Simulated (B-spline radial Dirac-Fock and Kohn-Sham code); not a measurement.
Method: the Dirac equation of a negative muon with reduced mass in the field of a spherical finite nucleus, with the Uehling potential to all orders; nuclear polarisation, deformation, hyperfine structure, self-energy, higher-order vacuum polarisation, relativistic recoil and electron screening are left out. Computed with a radial finite-basis atomic code. The nuclear charge is a Fermi distribution (skin thickness 2.3 fm).

Q: A muonic atom of atomic mass 214.00 u emits these computed lines: 2p3/2 → 1s1/2 6360 keV, 3d5/2 → 2p3/2 2827 keV, 4f7/2 → 3d5/2 1082 keV, 5g9/2 → 4f7/2 497.7 keV. Which element is it, and what rms charge radius was used?

A: Radium (Z = 88, nuclide ²¹⁴Ra); the high transitions hardly feel the nucleus and fix Z. The 2p → 1s line lies 12700 keV below the value for a point nucleus without QED, which for this nuclear model gives a radius near 5.61 fm (5.6079 fm was used).
